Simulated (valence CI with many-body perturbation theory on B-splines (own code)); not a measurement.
**Lv⁶⁵⁺: one-electron terms**

Computed by valence CI with perturbative core correlation (CI+MBPT): five valence electrons over a frozen Dirac-Fock core [Kr] 4d10, radial functions for each j: 7 s, 7 p, 7 d, 7 f, 4 g, 2 h, with the one-electron correlation potential Σ1 (screened to all orders), the two-electron term Σ2, the three-electron term Σ3, Breit, model QED; selected single and double excitations, second order for the rest, scaled by the run's own slope (own B-spline code, finite nucleus).

The last digits are not significant, and no measured levels were compared; by estimate large intervals hold to a few tenths of a per cent, small ones and those within an open d or f shell to about a per cent. Among the levels kept, up to 970 cm⁻¹ of a level comes from second order outside the variational space, and about a tenth of that is noise between levels of different J, which matters for small intervals. Only levels of the ground parity were solved; by the run's estimate the other parity begins above the list, which can be wrong where configurations are misplaced. The start configuration was taken from a lighter ion of the sequence.

These are the spectroscopic orbitals of the CI (the correlating ones are not listed), shaped by the core and the other valence electrons. h is the expectation value of the core's Dirac-Fock operator, without the valence repulsion; Σ1 is computed up to l = 3 at one energy for each symmetry, that of its lowest orbital but kept below the first core excitation, so for empty shells it is not the orbital's own correlation shift; Breit and QED include the response of the core.

```csv
Orbital,h (hartree),Σ1 (cm⁻¹),Breit (cm⁻¹),QED (cm⁻¹),⟨r⟩ (bohr)
5s1/2,-147.03,-23986,38742,25101,0.3690
6s1/2,-94.451,-8373,19069,12746,0.5759
7s1/2,-65.91,-4218,10836,7456,0.8263
5p1/2,-142.58,-24618,58220,6219,0.3686
6p1/2,-92.085,-8874,29923,3274,0.5773
7p1/2,-64.492,-4493,16742,1923,0.8317
5p3/2,-125.77,-15294,22158,6126,0.4218
6p3/2,-83.285,-6586,12101,3403,0.6406
7p3/2,-59.285,-3552,8703,2057,0.9067
5d3/2,-119.14,-17293,20394,-646,0.4186
6d3/2,-79.655,-7461,11458,-323,0.6435
7d3/2,-57.085,-4045,6990,-184,0.9158
5d5/2,-116.23,-15690,13817,321,0.4306
6d5/2,-78.08,-6850,7701,214,0.6575
7d5/2,-56.132,-3725,4817,142,0.9323
4f5/2,-178.91,-33771,20460,-3752,0.2129
5f5/2,-108.86,-18147,9261,-1310,0.4130
4f7/2,-176.79,-31543,9276,-2260,0.2171
5f7/2,-107.94,-17145,4528,-724,0.4175
5g7/2,-101.46,,1001,-598,0.3857
5g9/2,-101.13,,-862,-347,0.3880
```

Among the shells of the start configuration 4f5, Σ1 is largest in size for 4f5/2, where it is 0.086 % of h.

Lowest root of each symmetry, sizes in configuration state functions:

```tsv
J	Parity	Roots	Reference	Variational	Second order	Change by selected CI (cm⁻¹)	Change by second order (cm⁻¹)
1/2	odd	10	47	26563	11806	-12528	-21
3/2	odd	21	88	26227	45721	-11981	-288
5/2	odd	27	114	25236	198797	-12878	-374
7/2	odd	30	125	24199	86402	-11246	-588
9/2	odd	29	121	23883	89293	-11622	-965
11/2	odd	26	106	23599	82441	-11717	-810
13/2	odd	20	81	23385	68475	-11471	-780
15/2	odd	16	59	24702	49350	-10994	-489
17/2	odd	9	36	24425	31078	-10224	-154
19/2	odd	5	20	24294	14439	-10417	-55
21/2	odd	3	9	21171	3870	-10148	-4
23/2	odd	1	3	10627	4056	-9957	-5
```

Timing: the run behind this took 4.2 min of wall time on one thread of Intel Xeon at 2.3 GHz. The host was shared, so the time is rough.
